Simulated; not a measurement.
A geometry relaxed with PBE0-D3(BJ)/def2-TZVP run with an electronic-structure code, charge 0, multiplicity 3:

```xyz
8

B     -1.9909     0.7382     0.3278
Si    -0.6581     0.2130    -0.9860
Si     1.5012    -0.5585    -0.5209
H     -1.6945     0.6574     1.4858
H     -3.0699     1.1285    -0.0001
H      1.7291    -0.6218     0.9488
H      2.5000     0.3567    -1.1347
H      1.6832    -1.9136    -1.1058
```

Task: Write the SMILES and the bond lengths and angles.

Result: `B[Si][SiH3]`
Bonds (Å): B1–Si2 1.944, B1–H4 1.198, B1–H5 1.193, Si2–Si3 2.340, Si3–H6 1.489, Si3–H7 1.487, Si3–H8 1.487. Bond angles (°): Si2–B1–H4 117.7, Si2–B1–H5 121.5, H4–B1–H5 120.8, B1–Si2–Si3 126.0, Si2–Si3–H6 110.6, Si2–Si3–H7 109.6, Si2–Si3–H8 109.6, H6–Si3–H7 109.3, H6–Si3–H8 109.3, H7–Si3–H8 108.4.
